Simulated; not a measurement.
The numbers below are computed, except where a source is named.
The mean radii <r> (bohr) of the occupied orbitals of an atom or ion are listed with their occupations. Code: a radial shooting solver on a logarithmic mesh with Libxc functionals. Model: Dirac Kohn-Sham, BP86, spin-unpolarised, spherical densities, point nucleus.

| orbital | occ. | <r> |
|---|---|---|
| 1s1/2 | 2 | 0.01196 |
| 2s1/2 | 2 | 0.04936 |
| 2p1/2 | 2 | 0.03948 |
| 2p3/2 | 4 | 0.05089 |
| 3s1/2 | 2 | 0.1292 |
| 3p1/2 | 2 | 0.1208 |
| 3p3/2 | 4 | 0.1412 |
| 3d3/2 | 4 | 0.1211 |
| 3d5/2 | 6 | 0.1270 |
| 4s1/2 | 2 | 0.2787 |
| 4p1/2 | 2 | 0.2759 |
| 4p3/2 | 4 | 0.3147 |
| 4d3/2 | 4 | 0.3084 |
| 4d5/2 | 6 | 0.3195 |
| 4f5/2 | 6 | 0.3022 |
| 4f7/2 | 8 | 0.3075 |
| 5s1/2 | 2 | 0.5664 |
| 5p1/2 | 2 | 0.5837 |
| 5p3/2 | 4 | 0.6647 |
| 5d3/2 | 4 | 0.7253 |
| 5d5/2 | 6 | 0.7526 |
| 6s1/2 | 2 | 1.225 |
| 6p1/2 | 2 | 1.345 |
| 6p3/2 | 4 | 1.568 |
| 5f5/2 | 6 | 1.015 |
| 5f7/2 | 4 | 1.041 |

Name the element and its charge. Open shells, if any, fill j = l - 1/2 first.

Answer. Z = 100, fermium, charge +4: Fm4+ in [Rn] 5f10. The 1s radius gives Z: for a bare nucleus <r> = (2 gamma + 1)/(2Z) with gamma = sqrt(1 - (Z/c)^2), 0.01184 bohr for Z = 100, and screening makes it slightly larger (0.01196 here). The occupations add up to 96, and the charge is Z minus that.

Run time: the calculation behind this took 0.24 s (wall time) on one thread (processor not recorded).
